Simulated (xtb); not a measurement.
The aim was a calculation of H12Si5, charge +1, doublet, geometry from GFN2-xTB (a state made from the parent by changing its charge; the spin is typed, not shown lowest), atoms displaced at random by about 0.06 Å a coordinate with xtb with GFN2-xTB.

The xtb input:
```
$ xtb mol.xyz --gfn 2 --chrg 1 --uhf 1 --hess --json

# file mol.xyz
17

Si    -0.31107925    -2.21950109    -1.09123684
Si     0.01929392    -0.06275364     0.05665875
Si    -0.38648020     2.03364672    -1.17227598
Si    -1.73322286    -0.12193752     1.60303784
Si     2.33781219     0.02422512     0.62055481
H     -1.62608493    -2.18481741    -1.61063413
H     -0.03536538    -3.29678982    -0.29872178
H      0.67606726    -2.09252895    -2.26348517
H     -0.07441140     3.24473211    -0.33276594
H     -1.82150928     1.97186103    -1.73290527
H      0.63009541     2.02984009    -2.34502099
H     -3.12386543    -0.03592890     1.19207129
H     -1.47336200    -1.28383694     2.43192223
H     -1.37105687     1.19343701     2.42670876
H      2.48081225    -1.00052751     1.35718478
H      3.23988218    -0.00228850    -0.63153514
H      2.47648804     1.29300092     1.43522433
```

What the program printed (banner, timings and long lists left out):

```
   ID    Z sym.   atoms
    1   14 Si     1-5
    2    1 H      6-17

           -------------------------------------------------
          |                Calculation Setup                |
           -------------------------------------------------

           -------------------------------------------------
          |                 G F N 2 - x T B                 |
           -------------------------------------------------

          ...................................................
          :                      SETUP                      :
          :.................................................:
          :  # basis functions                  62          :
          :  # atomic orbitals                  57          :
          :  # shells                           27          :
          :  # electrons                        31          :
          :  max. iterations                   250          :
          :  Hamiltonian                  GFN2-xTB          :
          :  restarted?                      false          :
          :  GBSA solvation                  false          :
          :  PC potential                    false          :
          :  electronic temp.          300.0000000     K    :
          :  accuracy                    1.0000000          :
          :  -> integral cutoff          0.2500000E+02      :
          :  -> integral neglect         0.1000000E-07      :
          :  -> SCF convergence          0.1000000E-05 Eh   :
          :  -> wf. convergence          0.1000000E-03 e    :
          :  Broyden damping             0.4000000          :
          :  net charge                          1          :
          :  unpaired electrons                  1          :
          ...................................................

 iter      E             dE          RMSdq      gap      omega  full diag
   1    -14.2210997 -0.142211E+02  0.635E+00    3.02       0.0  T
   2    -14.3867231 -0.165623E+00  0.373E+00    2.72       1.0  T
   3    -14.3845169  0.220622E-02  0.240E+00    2.64       1.0  T
   4    -14.3780632  0.645365E-02  0.192E+00    2.64       1.0  T
   5    -14.3910831 -0.130198E-01  0.522E-01    2.67       1.0  T
   6    -14.3915436 -0.460538E-03  0.292E-01    2.66       1.0  T
   7    -14.3915018  0.418398E-04  0.204E-01    2.66       1.0  T
   8    -14.3916045 -0.102761E-03  0.628E-02    2.66       1.0  T
   9    -14.3916144 -0.984492E-05  0.353E-02    2.66       1.0  T
[...]
         :: total energy             -14.243240866523 Eh    ::
[...]
       8    280.69    -0.45600 ( 99.90%)    -0.54543 (  0.10%)    -0.45609
   ------------------------------------------------------------------------

   temp. (K)  partition function   enthalpy   heat capacity  entropy
                                   cal/mol     cal/K/mol   cal/K/mol   J/K/mol
 298.15  VIB  0.182E+04             5386.571     34.869     32.515
         ROT  0.894E+06              888.752      2.981     30.213
         INT  0.163E+10             6275.324     37.850     62.728
         TR   0.182E+28             1481.254      4.968     40.958
         TOT                        7756.5775    42.8178   103.6857   433.8211

       T/K    H(0)-H(T)+PV         H(T)/Eh          T*S/Eh         G(T)/Eh
   ------------------------------------------------------------------------
    298.15    0.123609E-01    0.105466E+00    0.492644E-01    0.562015E-01
   ------------------------------------------------------------------------

         :::::::::::::::::::::::::::::::::::::::::::::::::::::
         ::                  THERMODYNAMIC                  ::
         :::::::::::::::::::::::::::::::::::::::::::::::::::::
         :: total free energy         -14.187039361672 Eh   ::
         ::.................................................::
         :: total energy              -14.243240866609 Eh   ::
         :: zero point energy           0.093105049386 Eh   ::
         :: G(RRHO) w/o ZPVE           -0.036903544449 Eh   ::
         :: G(RRHO) contrib.            0.056201504937 Eh   ::
         :::::::::::::::::::::::::::::::::::::::::::::::::::::
imag cut-off (cm-1) :    5.00
 found            5  significant imaginary frequencies
 writing imag mode distorted coords to xtbhess.xyz
 for further optimization.

           -------------------------------------------------
          | TOTAL ENERGY              -14.243240866609 Eh   |
          | TOTAL ENTHALPY            -14.137774924188 Eh   |
          | TOTAL FREE ENERGY         -14.187039361672 Eh   |
          | GRADIENT NORM               0.248445606618 Eh/α |
          | HOMO-LUMO GAP               2.658339185684 eV   |
           -------------------------------------------------
########################################################################
[WARNING] Runtime exception occurred
-1- hessian_numhess: Hessian on incompletely optimized geometry!
########################################################################

normal termination of xtb
```

**Question.** Diagnose this run.

**Answer.** --hess was run on a geometry that wasn't optimised. The run ends without an error, but with the wrong result: -14.24324 Eh against -14.28597 Eh for the correct input (26.81 kcal/mol). Signs: gap 2.66 eV in place of 2.88 eV; gradient norm 0.248 Eh/bohr in place of 0.001 Eh/bohr. Mend: use --ohess. Here that run still leaves one small imaginary mode (26i cm⁻¹, against five of up to 1115i cm⁻¹ without optimisation), so its structure is not yet a confirmed minimum.
```diff
-$ xtb mol.xyz --gfn 2 --chrg 1 --uhf 1 --hess --json
+$ xtb mol.xyz --gfn 2 --chrg 1 --uhf 1 --ohess --json
```
